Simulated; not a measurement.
Cu(AsH3)Me (CH6AsCu). Charge 0, multiplicity 1. Geometry relaxed at B3LYP-D4/def2-SVP.

```xyz
9

Cu    0.1385    0.0650    0.2732
As   -0.8982   -0.4546   -1.7737
H    -2.3697   -0.1515   -1.9937
H    -0.9448   -1.8848   -2.2818
H    -0.4047    0.1662   -3.0687
C     0.9878    0.4974    1.9505
H     2.0292    0.1313    1.9779
H     0.4500    0.0420    2.8006
H     1.0120    1.5890    2.1156
```

**Question.** Estimate the harmonic wavenumbers at RKS B3LYP-D4/def2-SVP (unscaled). Is this a minimum?

**Answer.** 10, 87, 88, 196, 313, 314, 535, 629, 630, 929, 1014, 1014, 1150, 1430, 1430, 2231, 2242, 2242, 3002, 3088, 3089 cm⁻¹. Yes, no mode is imaginary beyond noise. Zero-point energy 153.5 kJ/mol. It took 43 s on 4 threads of INTEL XEON PLATINUM 8581C on a shared host.

Hardware: 4 threads of Intel Xeon Platinum 8581C. The machine was shared, and the program was a development build.
